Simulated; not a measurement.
The same ligand exchange along the group F, Cl, Br, I.

Calculated with an electronic-structure code (gas phase, PBE0-D4/def2-TZVP geometries, no zero-point term in ΔE). CCSD(T)/CBS is the MP2 limit (def2-TZVPP, def2-QZVPP) plus CCSD(T) − MP2 in def2-TZVPP, frozen cores. This one scheme is used for every species. Double bonds are as drawn, so ΔE can hold a change between cis and trans. DFT in def2-TZVPP. def2 core potentials past Kr. For Br, I outer-core shells are correlated without core-valence functions, which leaves a few kJ/mol of doubt a bond. Scalar relativity is left out up to krypton. Each species was taken in one conformer, which may not be the lowest.

| reaction | CCSD(T)/CBS(def2) (kJ/mol) |
| --- | --- |
| `F/C=C/[SiH3]` + `B[SiH](O)[SiH3]` → `B[SiH]([SiH3])O[SiH3]` + `C=CF` | ? |
| `[SiH3]/C=C/Cl` + `B[SiH](O)[SiH3]` → `B[SiH]([SiH3])O[SiH3]` + `C=CCl` | -99 |
| `[SiH3]/C=C/Br` + `B[SiH](O)[SiH3]` → `B[SiH]([SiH3])O[SiH3]` + `C=CBr` | -99 |
| `[SiH3]/C=C/I` + `B[SiH](O)[SiH3]` → `B[SiH]([SiH3])O[SiH3]` + `C=CI` | -99 |

(1) Fill in the missing values. (An estimate is asked.)

Largest T1 diagnostic: 0.014, for `B[SiH](O)[SiH3]`.

## Answers

(1) The calculation gave: `F/C=C/[SiH3]` + `B[SiH](O)[SiH3]` → `B[SiH]([SiH3])O[SiH3]` + `C=CF`: -97.1 kJ/mol.

Wall times of runs on species here (6 to 14 atoms): PBE0-D4/def2-TZVPP single point (10 runs), 0.6 to 5.5 s each; CCSD(T)/def2-TZVPP single point (10 runs), 4.2 s to 11 min each. They ran on 2 to 4 threads of various Arm Neoverse and Intel Xeon processors (where recorded). Some hosts were shared with other jobs. The program was a development build.
